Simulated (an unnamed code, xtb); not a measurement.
## Relative energy of two structures of F2H3OSiSn+

Structure a is a singlet given by its coordinates and structure b is a singlet given by its coordinates. Both are isolated ions in the gas phase, relaxed with BLYP-D3(BJ)/def2-SVP.

a (Å):

```xyz
8

F    -1.3613    0.7389    1.4771
F     0.1788   -1.2880    2.2274
O    -0.7803   -1.0190   -0.2652
Si   -1.1471   -0.8600    1.4314
Sn   -0.3793    0.7375   -1.7379
H    -2.3313   -1.6512    1.7936
H    -0.6329   -1.9204   -0.6288
H    -0.0459   -0.6052   -2.8961
```

Close contacts (Å): F1–Si4 1.61, F2–Si4 1.60, O3–Si4 1.74, O3–Sn5 2.33, O3–H7 0.98, Si4–H6 1.47, Sn5–H8 1.80.

b (Å):

```xyz
8

F    -1.2367   -1.4150    0.1021
F     1.6446   -0.6350   -0.4026
O    -0.3717   -2.0268   -2.1156
Si   -1.6588   -1.0649   -1.4886
Sn    1.0390   -2.4774   -0.1358
H    -2.9788   -1.6757   -1.7585
H    -0.0346   -1.9103   -3.0292
H    -1.4698    0.3764   -1.7647
```

Close contacts (Å): F1–Si4 1.68, F1–Sn5 2.52, F2–Sn5 1.96, O3–Si4 1.72, O3–Sn5 2.47, O3–H7 0.98, Si4–H6 1.48, Si4–H8 1.48.

Question: Which of the two would you expect CCSD(T)/def2-SVP + ΔMP2/def2-TZVPP electronic energies to favour?

Answer: Structure a; the calculation gives E(b) − E(a) = +0.325 eV.

Level by level:

```
                             level              geometry  E(b) − E(a) (eV)  departure from the last row (eV)  job, with rough time for the two
              BLYP-D3(BJ)/def2-SVP  BLYP-D3(BJ)/def2-SVP              −0.057                            −0.382                optimisation, 83 s
                       HF/def2-SVP  BLYP-D3(BJ)/def2-SVP              +0.270                            −0.054           part of the CCSD(T) run
                      MP2/def2-SVP  BLYP-D3(BJ)/def2-SVP              +0.106                            −0.219           part of the CCSD(T) run
                  CCSD(T)/def2-SVP  BLYP-D3(BJ)/def2-SVP              +0.150                            −0.175                      single point
CCSD(T)/def2-SVP + ΔMP2/def2-TZVPP  BLYP-D3(BJ)/def2-SVP              +0.325                                                  single point, 40 s
```

BLYP-D3(BJ)/def2-SVP puts the two in the other order. The largest departure from CCSD(T)/def2-SVP + ΔMP2/def2-TZVPP is that of BLYP-D3(BJ)/def2-SVP, 0.382 eV. Levels run at GFN2-xTB geometries aren't shown. The last row adds to CCSD(T) the change of the MP2 difference between the two basis sets, here +0.175 eV, a large step that makes the value less sure.

With harmonic frequencies from BLYP-D3(BJ)/def2-SVP (ideal gas, rigid rotor, one conformer each, 298.15 K, 1 atm): on the last row, ΔE + ΔZPE = +0.354 eV. A mode under 50 cm⁻¹ makes harmonic enthalpies and free energies unreliable, so none is given.

The correlated steps freeze 12 core orbitals; the filled d shell of Sn is correlated, in a basis made for valence electrons. Atoms past krypton carry core potentials in the def2 sets and no spin–orbit term is included. Programs: unnamed code; the last row on 2 threads of Arm Neoverse V1 on a shared host.

Run times: 14 timed runs behind this (inputs of 8 atoms), on 2 threads of Arm Neoverse V1. The machines were shared, and the unnamed code was a development build.
